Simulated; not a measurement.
Reactions of CH$_{4}$F$_{3}$NSi, SMILES `CN[Si](F)(F)F`.

Gas-phase electronic energies from the program, PBE0-D4/def2-TZVP geometries. CBS: MP2 limit from def2 TZ/QZ plus the TZ coupled-cluster correction, frozen cores. This one scheme is used for every species, atoms too. Functionals use def2-TZVPP. Open shells (•) are unrestricted, without spin–orbit coupling. Spin–orbit coupling would lower the free atoms: a little for F. def2 core potentials past Kr. For Br, I, Se outer-core shells are correlated without core-valence functions, so the limit isn't a true one: a few kJ/mol of doubt a bond, and 10 to 20 or more in all where bonds break to atoms. Scalar relativity is left out up to krypton. Each species was taken in one conformer, which may not be the lowest.

```
                                                             reaction  CCSD(T)/CBS(def2) (eV)
                        `CN[Si](F)(F)F` + NH₃ → `CN[Si](N)(F)F` + H–F                    0.78
                 `CN[Si](F)(F)F` + `[OH]`• → `C[N][Si](F)(F)F`• + H₂O                   -0.43
`CN[Si](F)(F)F` + `C[Si](N)(O)Br` → `CO[Si](C)(N)Br` + `N[Si](F)(F)F`                    0.15
                 `CN[Si](F)(F)F` + H₂Se → `F[Si](F)(F)[SeH]` + CH₃NH₂                    0.23
                      `CN[Si](F)(F)F` + F• → `C[N][Si](F)(F)F`• + H–F                   -1.12
                     `CN[Si](F)(F)F` + HBr → `F[Si](F)(F)Br` + CH₃NH₂                       ?
                       `CN[Si](F)(F)F` + HI → `F[Si](F)(F)I` + CH₃NH₂                    0.07
                            `CN[Si](F)(F)F` → `C[NH]`• + `F[Si](F)F`•                       ?
                    `CN[Si](F)(F)F` + CH₃NH₂ → `CN[Si](F)(F)NC` + H–F                       ?
                     `CN[Si](F)(F)F` + CH₃OH → `CN[Si](F)(F)OC` + H–F                    0.35
```

(1) Fill in the missing values. (Best estimate.)

Largest T1 diagnostic: 0.014, for `F[Si](F)F`•.

## Answers

(1) The calculation gave: `CN[Si](F)(F)F` + HBr → `F[Si](F)(F)Br` + CH₃NH₂: -0.08 eV; `CN[Si](F)(F)F` → `C[NH]`• + `F[Si](F)F`•: +5.12 eV; `CN[Si](F)(F)F` + CH₃NH₂ → `CN[Si](F)(F)NC` + H–F: +0.75 eV.

Wall times of runs on species here (2 to 15 atoms): PBE0-D4/def2-TZVPP single point (22 runs), 0.15 to 17 s each on 2 to 4 threads, plus one NVIDIA H100 GPU for 3 of the runs; CCSD(T)/def2-TZVPP single point (22 runs), 0.25 s to 7.1 min each on 2 to 4 threads, plus one NVIDIA H100 GPU for 6 of the runs; PBE0-D4/def2-TZVP relaxation (22 runs), 0.76 s to 3.5 min each on 2 to 4 threads, plus one NVIDIA H100 GPU for 4 of the runs; PBE0-D4/def2-TZVP vibrational analysis (17 runs), 0.8 s to 7.9 min each on 2 to 4 threads. They ran on various AMD EPYC and Arm Neoverse processors (where recorded). Some hosts and some GPUs were shared, and the program was a development build.
